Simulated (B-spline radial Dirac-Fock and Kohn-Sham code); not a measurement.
## X-ray scattering factor of Pu⁷⁶⁺

System: the Pu⁷⁶⁺ ion, [Ne] 3s2 3p6.

The run's input, task.json:

```json
{"items": [{
  "Z": 94,
  "q": 76,
  "cfg": [[1, 0, 2], [2, 0, 2], [2, 1, 6], [3, 0, 2], [3, 1, 6]],
  "A": 244,
  "rrms": 5.8948,
  "do": ["scatter"],
  "s": [0.0, 0.09, 0.1, 0.13, 0.15, 0.18, 0.22, 0.26, 0.31, 0.38, 0.45, 0.55, 0.66, 0.79, 0.95, 1.14, 1.37, 1.64, 1.97, 2.37, 2.85, 3.42, 4.11],
  "pz": [0, 0.1, 0.15, 0.21, 0.31, 0.46, 0.67, 0.98, 1.4, 2.1, 3.1, 4.5, 6.6, 9.6, 14.0, 21.0, 30.0, 44.0, 64.0, 94.0, 140.0],
  "hv_scatter": [1000, 2000, 5000, 17479.3, 20000, 30000, 50000, 100000]
}]}
```

Command: `python xray_run.py task.json out`

Calculated with a radial finite-basis atomic code, using Dirac-Fock densities. f₀ is the Fourier transform of the spherical electron density, S the Waller-Hartree incoherent function, and s = sin θ/λ. The electron scattering factor follows from the Mott-Bethe formula f_e = 0.023934 Å⁻¹·(Z − f₀)/s².

| s (Å⁻¹) | f₀ | S | f_e (Å) |
| --- | --- | --- | --- |
| 0 | 18.000 | 0.000 | – |
| 0.09 | 17.988 | 0.013 | 224.601 |
| 0.1 | 17.985 | 0.016 | 181.933 |
| 0.13 | 17.975 | 0.028 | 107.667 |
| 0.15 | 17.967 | 0.037 | 80.879 |
| 0.18 | 17.953 | 0.053 | 56.176 |
| 0.22 | 17.930 | 0.079 | 37.617 |
| 0.26 | 17.902 | 0.111 | 26.943 |
| 0.31 | 17.861 | 0.157 | 18.963 |
| 0.38 | 17.791 | 0.234 | 12.631 |
| 0.45 | 17.708 | 0.327 | 9.017 |
| 0.55 | 17.567 | 0.483 | 6.047 |
| 0.66 | 17.382 | 0.685 | 4.210 |
| 0.79 | 17.125 | 0.963 | 2.948 |
| 0.95 | 16.757 | 1.352 | 2.048 |
| 1.14 | 16.255 | 1.871 | 1.432 |
| 1.37 | 15.568 | 2.555 | 1.000 |
| 1.64 | 14.682 | 3.399 | 0.706 |
| 1.97 | 13.538 | 4.437 | 0.496 |
| 2.37 | 12.145 | 5.638 | 0.349 |
| 2.85 | 10.589 | 6.939 | 0.246 |
| 3.42 | 9.029 | 8.267 | 0.174 |
| 4.11 | 7.619 | 9.580 | 0.122 |

f₀ starts at the number of electrons, 18, and has fallen to half at s ≈ 3.43 Å⁻¹. The sum of ⟨r²⟩ over the electrons is 0.1979 bohr². For an ion f_e diverges as s goes to zero, because of the net charge.
